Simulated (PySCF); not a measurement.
How methods differ on the ionisation energy of Ac⁴⁵⁺

Ac⁴⁵⁺ [Kr] 4d8 (3F) → Ac⁴⁶⁺ [Kr] 4d7 (4F), as a difference of total energies. Computed with PySCF 2.14 in an uncontracted even-tempered set (18 s from 5.4 bohr⁻², ratio 2.5; 14 p from 7 bohr⁻², ratio 2.5; 9 d from 7 bohr⁻², ratio 2.5; 4 f from 34 bohr⁻², ratio 2.7; 3 g from 50 bohr⁻², ratio 2.7), with scalar relativity by spin-free X2C-1e. Correlated levels: outer shells: [Ar] 3d10 frozen; virtual orbitals above 40 to 60 times the deepest correlated orbital energy dropped. The calculations carry no spin-orbit coupling.

```csv
method,ionisation energy (eV)
UHF,2448.0
MP2 (outer shells),2448.4
SCS-MP2 (outer shells),2448.4
CCSD (outer shells),2448.3
CCSD(T) (outer shells),2448.3
```

Spin-orbit coupling is strong in these open shells (close to jj coupling). The scalar numbers leave it out and a first-order estimate fails, so it can dominate the gap to the real levels.

Breit and QED terms and the two-electron picture change are absent.

For comparison: 2430 ± 4 eV (theoretical estimate listed by NIST; NIST Atomic Spectra Database, ionization energies).
